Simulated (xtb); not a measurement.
C6H14AlO2, charge +1, singlet, at a GFN2-xTB geometry (such geometries of metal compounds can be far from the true shape), atoms displaced at random by about 0.06 Å a coordinate; GFN2-xTB (xtb).

Starting point, a job that works:

Input for xtb:
```
$ xtb mol.xyz --gfn 2 --chrg 1 --uhf 0 --opt --json

# file mol.xyz
23

Al     0.07433785     0.68928386     0.04677042
O     -0.02726469     0.32235387     1.86022427
C     -1.03212878    -0.47760838     2.63016318
C     -0.87548622    -1.89091867     2.12448699
C     -2.39909305     0.03888188     2.32701904
H     -0.65894928    -0.24195925     3.64073163
H     -1.08864766    -2.01647007     1.11516007
H     -1.58354097    -2.61182824     2.76294800
H      0.13789720    -2.16274299     2.33196372
H     -2.59008561     1.18158258     2.66285107
H     -2.65338658    -0.02454407     1.22584027
H     -3.13418722    -0.64030405     2.81735492
O      0.23879554     1.16188573    -1.40330897
C      1.05611231     0.53195695    -2.56142618
C      0.70283669    -0.81175108    -2.89236370
C      2.41966973     0.67720590    -2.00542995
H      0.80129159     1.19019358    -3.26482440
H      0.87761024    -1.39073207    -1.95202639
H      1.28277434    -1.19810360    -3.77942482
H     -0.37199854    -0.91723824    -3.14612241
H      2.82589680     1.70456391    -1.87688195
H      2.62288691     0.18892887    -1.30408179
H      3.11645698     0.42251305    -2.99067790
```

It converges to -28.86717 Eh.

Edit:
```diff
-$ xtb mol.xyz --gfn 2 --chrg 1 --uhf 0 --opt --json
+$ xtb mol.xyz --gfn 3 --chrg 1 --uhf 0 --opt --json
```

Q: Predict the outcome of the edited job.

A: --gfn 3 names no method. The program accepts it and gives the same energy as the correct input, -28.86717 Eh, so here the slip does no harm.

Edit:
```diff
-$ xtb mol.xyz --gfn 2 --chrg 1 --uhf 0 --opt --json
+$ xtb mol.xyz --gfn 2 --chrg 1 --uhf 0 --opt --gnf2 --json
```

Q: What happens when this is run?

A: An option is misspelt. The program ignores the option; the run is otherwise unchanged.

Edit:
```diff
-$ xtb mol.xyz --gfn 2 --chrg 1 --uhf 0 --opt --json
+$ xtb mol.xyz --gfn 2 --chrg 1 --uhf 0 --opt --alpb bnezene --json
```

Q: What does the program do after this edit?

A: The solvent name is misspelt. The program stops before any SCF cycle: `-1- solv_model_loadInternalParam: solvent: 'bnezene' is not parametrized`.

Edit:
```diff
-$ xtb mol.xyz --gfn 2 --chrg 1 --uhf 0 --opt --json
+$ xtb mol.xyz --gfn 2 --chrg 1 --uhf 0 --opt --iterations 3 --json
```

Q: What happens when this is run?

A: --iterations 3 is too few SCF cycles. The run doesn't converge: `-1- scf: Self consistent charge iterator did not converge`.
